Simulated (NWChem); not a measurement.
Species: CH₅AlCl₂O; SMILES of its parts CO.[Cl][AlH][Cl]

```xyz
10

Al    -0.2132     0.2376     0.5961
H     -0.4605     0.1468     2.1481
Cl     0.4259     2.1032    -0.2493
Cl    -1.4522    -0.9456    -0.6752
C      1.7741    -1.9544    -0.0945
O      1.5294    -0.5871     0.2475
H      1.3311    -2.1967    -1.0705
H      1.3001    -2.5680     0.6805
H      2.8563    -2.1403    -0.0919
H      2.0164     0.0337    -0.3186
```
Atoms are numbered in this order, from 1.

Level: PBE0/def2-SVP (NWChem), optimised geometry, unscaled harmonic frequencies. 

```
frequency (cm⁻¹)  IR intensity (km/mol)
----------------  ---------------------
63                                  2.3
108                                 0.7
111                                 5.3
144                                 3.2
216                                17.9
250                                 2.8
431                                64.3
452                                23.4
539                               116.4
558                                34.6
608                               231.7
673                               245.7
1066                               40.9
1107                              140.8
1177                                0.6
1342                               94.1
1465                                4.0
1470                                8.6
1478                               25.7
1993                              176.0
3083                               18.4
3196                                5.1
3215                                1.6
3779                              149.5
```

```
Item                                                                               Result
-----------------------------------------------------------------------  ----------------
zero-point energy                                                           40.8 kcal/mol
thermal correction to the enthalpy at 298.15 K (with zero-point energy)     46.4 kcal/mol
heat capacity Cv                                                         25.4 cal/(mol K)
entropy at 298.15 K and 1 atm (symmetry number 1)                        90.1 cal/(mol K)
dipole moment                                                                      5.50 D
```

Rigid rotor and harmonic oscillator; modes under 100 cm⁻¹ make the entropy uncertain.
